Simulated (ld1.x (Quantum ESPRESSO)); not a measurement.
# Logarithmic derivatives: Zn, TM

```json
{
  "Element": "zinc (Zn)",
  "Generator": "ld1.x (Quantum ESPRESSO) 7.5",
  "Type": "norm-conserving Troullier–Martins (Kleinman–Bylander form)",
  "Functional": "BP86",
  "Relativity": "non-relativistic",
  "Frozen core": "[Ne]",
  "Valence charge": "20",
  "Reference configuration": "3s2 3p6 3d10 4s2 4p0",
  "Partial waves": "3s (bound): rc 0.80 bohr; 3p (bound): rc 1.05 bohr; 3d (bound): rc 1.00 bohr",
  "Local potential": "the d channel",
  "Core correction": "Bessel-smoothed model core inside 0.65 bohr"
}
```

Occupied shells without a wave of their own: 4s. They enter only through the test configuration that unscreens the potential, and ld1.x also counts them in the model core charge.

The phase is arctan(r·u′/u) with u = r·R(r), unwrapped; energies in Ry, scanned from -11 to 5 Ry. A pole is an energy at which the radial function vanishes at the test radius. The pseudo phase is shifted by a multiple of π to meet the all-electron one at the reference energy, and phase errors are pseudo minus all-electron; the curves can meet again beyond the range given. Levels narrower than the energy grid can be missing from the lists of poles.

Task: For each channel, where are the poles, and over which energies does the pseudopotential scatter like the atom?

Result:

| channel | radius (bohr) | reference energy (Ry) | poles, all-electron | poles, pseudo | unbroken range about the reference energy with phases within 0.05 rad | phase error 1 Ry above the reference energy (rad) |
| --- | --- | --- | --- | --- | --- | --- |
| s | 1.15 | -9.20 | -7.41 | -7.41 | below 1.8 | +0.000 |
| p | 1.15 | -6.06 | -4.04 | -4.02 | the whole range | +0.001 |
| d | 1.15 | -0.79 | 1.60 | 1.68 | the whole range | +0.003 |

ld1.x takes every shell without a wave as core, so the model core holds the 4s electrons as well and exchange and correlation see them twice. This cancels in the reference configuration, but the file is broken for other ones, and its errors say nothing about a proper core correction.

Phases in the p channel:

| E (Ry) | all-electron | pseudo |
| --- | --- | --- |
| -11.00 | 1.175 | 1.178 |
| -10.76 | 1.161 | 1.164 |
| -10.52 | 1.145 | 1.148 |
| -10.28 | 1.127 | 1.130 |
| -10.04 | 1.107 | 1.110 |
| -9.80 | 1.083 | 1.086 |
| -9.56 | 1.055 | 1.059 |
| -9.32 | 1.022 | 1.026 |
| -9.08 | 0.982 | 0.987 |
| -8.84 | 0.934 | 0.938 |
| -8.60 | 0.873 | 0.877 |
| -8.36 | 0.794 | 0.800 |
| -8.12 | 0.692 | 0.698 |
| -7.88 | 0.554 | 0.561 |
| -7.64 | 0.369 | 0.376 |
| -7.40 | 0.126 | 0.133 |
| -7.16 | -0.166 | -0.161 |
| -6.92 | -0.467 | -0.464 |
| -6.68 | -0.731 | -0.730 |
| -6.44 | -0.936 | -0.936 |
| -6.20 | -1.090 | -1.090 |
| -5.96 | -1.204 | -1.204 |
| -5.72 | -1.290 | -1.290 |
| -5.48 | -1.357 | -1.357 |
| -5.24 | -1.411 | -1.410 |
| -5.00 | -1.454 | -1.454 |
| -4.76 | -1.491 | -1.490 |
| -4.52 | -1.521 | -1.520 |
| -4.28 | -1.548 | -1.546 |
| -4.04 | -1.570 | -1.569 |
| -3.80 | -1.591 | -1.589 |
| -3.56 | -1.609 | -1.607 |
| -3.32 | -1.625 | -1.623 |
| -3.08 | -1.640 | -1.637 |
| -2.84 | -1.654 | -1.651 |
| -2.60 | -1.666 | -1.663 |
| -2.36 | -1.678 | -1.675 |
| -2.12 | -1.690 | -1.686 |
| -1.88 | -1.700 | -1.696 |
| -1.64 | -1.710 | -1.706 |
| -1.40 | -1.720 | -1.716 |
| -1.16 | -1.730 | -1.725 |
| -0.92 | -1.739 | -1.734 |
| -0.68 | -1.748 | -1.743 |
| -0.44 | -1.756 | -1.751 |
| -0.20 | -1.765 | -1.760 |
| 0.04 | -1.774 | -1.768 |
| 0.28 | -1.782 | -1.776 |
| 0.52 | -1.791 | -1.784 |
| 0.76 | -1.800 | -1.792 |
| 1.00 | -1.808 | -1.801 |
| 1.24 | -1.817 | -1.809 |
| 1.48 | -1.826 | -1.818 |
| 1.72 | -1.835 | -1.826 |
| 1.96 | -1.845 | -1.835 |
| 2.20 | -1.854 | -1.844 |
| 2.44 | -1.864 | -1.853 |
| 2.68 | -1.874 | -1.863 |
| 2.92 | -1.885 | -1.872 |
| 3.16 | -1.896 | -1.882 |
| 3.40 | -1.907 | -1.893 |
| 3.64 | -1.919 | -1.904 |
| 3.88 | -1.931 | -1.915 |
| 4.12 | -1.945 | -1.927 |
| 4.36 | -1.958 | -1.940 |
| 4.60 | -1.973 | -1.953 |
| 4.84 | -1.989 | -1.967 |

The run behind this needed 2.1 s of wall time on one thread (processor not recorded).
